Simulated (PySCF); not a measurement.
Isomers of C6H4BrNO2, mass 200.943 u with the commonest isotopes. Method used: PBE0-D3(BJ)/def2-SVP geometry optimisation, gas phase in PySCF. One conformer each, none proved a minimum here; rigid rotors.

Task: Order these by dipole moment, smallest first.
A. `O=[N+]([O-])c1cccc(Br)c1`
B. `O=[N+]([O-])c1ccccc1Br`
C. `O=[N+]([O-])c1ccc(Br)cc1`

Result: C (3.13 D), A (3.78 D), B (4.57 D).

Task: Order these by radius of gyration √(Σ m r²/M), smallest first.
A. `[O-][N+](c1cccc(c1)Br)=O`
B. `c1(ccc([N+]([O-])=O)cc1)Br`
C. `O=[N+]([O-])C1=CC=CC=C1Br`

Result: C (2.164 Å), A (2.524 Å), B (2.698 Å).

Task: Order these by rotational constant A, largest first.
A. `O=[N+]([O-])c1cccc(Br)c1`
B. `O=[N+]([O-])c1ccccc1Br`
C. `O=[N+]([O-])c1ccc(Br)cc1`

Result: C (3989 MHz), A (2130 MHz), B (1264 MHz).

| SMILES | point group | Ia (u·Å²) | Ib (u·Å²) | Ic (u·Å²) | κ | μa (D) | μb (D) | μc (D) |
| --- | --- | --- | --- | --- | --- | --- | --- | --- |
| O=[N+]([O-])c1ccccc1Br | C1 | 399.93 | 554.12 | 927.42 | 0.02 | 1.85 | 4.17 | 0.04 |
| O=[N+]([O-])c1ccc(Br)cc1 | C2v | 126.69 | 1335.64 | 1462.33 | -0.98 | 3.13 | 0.01 | 0.00 |
| O=[N+]([O-])c1cccc(Br)c1 | Cs | 237.27 | 1043.11 | 1280.38 | -0.90 | 2.25 | 3.03 | 0.00 |

Timing: 3 timed runs behind this (PBE0-D3(BJ)/def2-SVP geometry optimisation; inputs of 14 atoms) took 3.9 to 5.2 min of wall time each, on one thread of Arm Neoverse V1. The hosts were shared with other jobs, which can slow a run.
